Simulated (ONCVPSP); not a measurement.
# silicon: ONCV pseudisation with PW91, scalar-relativistic reference atom.

Input for ONCVPSP 4.0.1:

```
# ATOM AND REFERENCE CONFIGURATION
# atsym  z   nc   nv     iexc    psfile
  Si 14.00    3    2  -109134      upf
#
#   n    l    f
    1    0    2.00
    2    0    2.00
    2    1    6.00
    3    0    2.00
    3    1    2.00
#
# PSEUDOPOTENTIAL AND OPTIMIZATION
# lmax
    2
#
#   l,   rc,      ep,       ncon, nbas, qcut
    0    1.90    0.00    5   10    4.50
    1    1.85    0.00    4    7    4.20
    2    1.45    0.19    4    7    6.00
#
# LOCAL POTENTIAL
# lloc, lpopt,  rc(5),   dvloc0
    4    3    1.10    3.00
#
# VANDERBILT-KLEINMAN-BYLANDER PROJECTORs
# l, nproj, debl
    0    1    1.40
    1    2    0.50
    2    2    0.80
#
# MODEL CORE CHARGE
# icmod, fcfact, rcfact
    3    1.50    1.10
#
# LOG DERIVATIVE ANALYSIS
# epsh1, epsh2, depsh
   -2.00    5.00    0.02
#
# OUTPUT GRID
# rlmax, drl
    6.00    0.01
#
# TEST CONFIGURATIONS
# ncnf
    4
# nvcnf
#   n    l    f
    2
    3    0    2.00
    3    1    1.00
#
    2
    3    0    2.00
    3    1    0.00
#
    2
    3    0    1.00
    3    1    0.00
#
    2
    3    0    2.00
    3    1    1.50
#
```

Command:

```bash
oncvpsp.x < Si.dat > Si.out
```

Resulting log (shortened: citation, most of the input echo, consistency checks and plot data are left out):

```
ONCVPSP  (Optimized Norm-Conservinng Vanderbilt PSeudopotential)
scalar-relativistic version 4.0.1

#   n    l    f        energy (Ha)
    1    0    2.00    -6.5661635E+01
    2    0    2.00    -5.1288058E+00
    2    1    6.00    -3.5177961E+00
    3    0    2.00    -3.9900420E-01
    3    1    2.00    -1.5127321E-01

Reference configufation results
  iterations    23
  all-electron total energy (Ha)   -2.89968834D+02

Begin loop to  construct optimized pseudo wave functions
and semi-local pseudopoentials for all angular momenta

Calculating optimized projector #   1

 for l=   0

    Fraction of norm inside rc  0.431052
    Optimizing pswf for qcut=   4.49 a_B^-1,  ecut=  10.10 Ha
    Residual kinetic energy error=  9.70D-05 Ha

    Energy error per electron        Cutoff
         Ha          eV             Ha
         0.01000     0.27211        5.22
         0.00100     0.02721        7.85
         0.00010     0.00272       10.07
         0.00001     0.00027       42.35

   Wellstate for l =  1  n =  4
     eigenvalue =   0.3487
     asymptotic potential =   0.8487
     half-point radius =  6.2447

Calculating optimized projector #   1

 for l=   1

    Fraction of norm inside rc  0.226072
    Optimizing pswf for qcut=   4.20 a_B^-1,  ecut=   8.83 Ha
    Residual kinetic energy error=  5.17D-05 Ha

    Energy error per electron        Cutoff
         Ha          eV             Ha
         0.01000     0.27211        2.06
         0.00100     0.02721        3.19
         0.00010     0.00272        7.86
         0.00001     0.00027       16.61

Calculating optimized projector #   2

 for l=   1

    Fraction of norm inside rc  0.138953
    Optimizing pswf for qcut=   4.20 a_B^-1,  ecut=   8.83 Ha
    Residual kinetic energy error=  1.83D-04 Ha

    Energy error per electron        Cutoff
         Ha          eV             Ha
         0.01000     0.27211        2.29
         0.00100     0.02721        3.58
         0.00010     0.00272       19.61
         0.00001     0.00027       54.89

   Wellstate for l =  2  n =  3
     eigenvalue =   0.1900
     asymptotic potential =   0.6900
     half-point radius =  6.3020

   Wellstate for l =  2  n =  4
     eigenvalue =   0.9900
     asymptotic potential =   1.4900
     half-point radius =  4.4659

Calculating optimized projector #   1

 for l=   2

    Fraction of norm inside rc  0.045608
    Optimizing pswf for qcut=   6.00 a_B^-1,  ecut=  18.03 Ha
    Residual kinetic energy error=  3.76D-04 Ha

    Energy error per electron        Cutoff
         Ha          eV             Ha
         0.01000     0.27211        7.15
         0.00100     0.02721       14.89
         0.00010     0.00272       35.62
         0.00001     0.00027       75.45

Calculating optimized projector #   2

 for l=   2

    Fraction of norm inside rc  0.138897
    Optimizing pswf for qcut=   6.00 a_B^-1,  ecut=  18.03 Ha
    Residual kinetic energy error=  2.16D-03 Ha

    Energy error per electron        Cutoff
         Ha          eV             Ha
         0.01000     0.27211       13.33
         0.00100     0.02721       20.11
         0.00010     0.00272       40.85
         0.00001     0.00027      103.71

Construct Vanderbilt / Kleinmman-Bylander projectors

B matrix Hermiticity error, ll=   1
   1   2    1.1959E-05

  Orthonormal projector coefficients  3.7684E+00  1.0961E+00

B matrix Hermiticity error, ll=   2
   1   2    8.3692E-06

  Orthonormal projector coefficients -1.9122E+01 -2.1619E+00

Model core correction analysis
  based on d2Exc/dn_idn_j

d2excae - all-electron derivatives

   -3.630615D-02   -2.806637D-02
   -2.806720D-02   -2.712255D-02

d2excps - pseudofunction derivatives with no core correction

   -3.931872D-02   -2.957864D-02
   -2.958120D-02   -2.779308D-02

rms 2nd derivative error    1.877792E-03

rmatch, rhocmatch    1.1982    0.6679

Teter function model core charge with specified parameters

d2excps - pseudofunction derivatives with core correction

   -3.854458D-02   -2.917352D-02
   -2.917678D-02   -2.759095D-02

rms 2nd derivative error    1.386269E-03

Pseudoatom total energy   -3.754294

Diagnostic tests using Vanderbilt-Kleinman-Bylander pseudopotentials
  1 or more projectors used as specified by nproj input data

   l    rcore       rmatch      e in        delta e   norm test  slope test

   0   1.9105873   1.9685968  -0.3990042  -0.0000019   0.9999996   1.0000160

   1   1.8542871   1.9105873  -0.1512732   0.0000006   1.0000169   1.0000081
   1   1.8542871   1.9105873   0.3487268   0.0000031   1.0000718   1.0000718

   2   1.4509745   1.4950292   0.1900000   0.0000121   1.0000510   1.0000510
   2   1.4509745   1.4950292   0.9900000   0.0000174   1.0000789   1.0000789

 Testing for bound ghosts
   n   l    E NL Schr. Eq   E Basis Diag.   E Cutoff

   1   0       -0.399006       -0.396069     95.13

   2   1       -0.151273       -0.132090     64.07

 Testing for highly-localized positive-energy ghosts
       l    <radius>/rc     E Basis Diag.   E Cutoff

Test configuration 0

   n   l     f        eae           eps        diff
   1   0  2.0000  -65.66163467
   2   0  2.0000   -5.12880584
   2   1  6.0000   -3.51779606
   3   0  2.0000   -0.39900420   -0.39900612   -1.92D-06
   3   1  2.0000   -0.15127321   -0.15127261    6.03D-07

    Total energies and differences
      AE_ref= -2.89968834D+02  AE_tst= -2.89968834D+02  dif=  0.00D+00
      PS_ref= -3.75429380D+00  PS_tst= -3.75429380D+00  dif=  0.00D+00
      PSP excitation error=  0.00D+00

Test configuration 1

   n   l     f        eae           eps        diff
   1   0  2.0000  -66.01821787
   2   0  2.0000   -5.47857908
   2   1  6.0000   -3.86814550
   3   0  2.0000   -0.70155635   -0.70137403    1.82D-04
   3   1  1.0000   -0.43018008   -0.43009274    8.73D-05

    Total energies and differences
      AE_ref= -2.89968834D+02  AE_tst= -2.89682851D+02  dif=  2.86D-01
      PS_ref= -3.75429380D+00  PS_tst= -3.46831941D+00  dif=  2.86D-01
      PSP excitation error=  9.06D-06

Test configuration 2

   n   l     f        eae           eps        diff
   1   0  2.0000  -66.46802636
   2   0  2.0000   -5.91295720
   2   1  6.0000   -4.30368699
   3   0  2.0000   -1.05134820   -1.05019237    1.16D-03

    Total energies and differences
      AE_ref= -2.89968834D+02  AE_tst= -2.89092878D+02  dif=  8.76D-01
      PS_ref= -3.75429380D+00  PS_tst= -2.87868735D+00  dif=  8.76D-01
      PSP excitation error=  3.50D-04

Test configuration 3

   n   l     f        eae           eps        diff
   1   0  2.0000  -67.04808027
   2   0  2.0000   -6.46763345
   2   1  6.0000   -4.85940716
   3   0  1.0000   -1.45300879   -1.44695162    6.06D-03

    Total energies and differences
      AE_ref= -2.89968834D+02  AE_tst= -2.87841841D+02  dif=  2.13D+00
      PS_ref= -3.75429380D+00  PS_tst= -1.63061514D+00  dif=  2.12D+00
      PSP excitation error=  3.31D-03

Test configuration 4

   n   l     f        eae           eps        diff
   1   0  2.0000  -65.82725613
   2   0  2.0000   -5.29197046
   2   1  6.0000   -3.68118219
   3   0  2.0000   -0.54306662   -0.54301662    5.00D-05
   3   1  1.5000   -0.28364481   -0.28363231    1.25D-05

    Total energies and differences
      AE_ref= -2.89968834D+02  AE_tst= -2.89860767D+02  dif=  1.08D-01
      PS_ref= -3.75429380D+00  PS_tst= -3.64622311D+00  dif=  1.08D-01
      PSP excitation error= -3.54D-06
```

The run took about 3.7 s on one core of a shared server CPU.
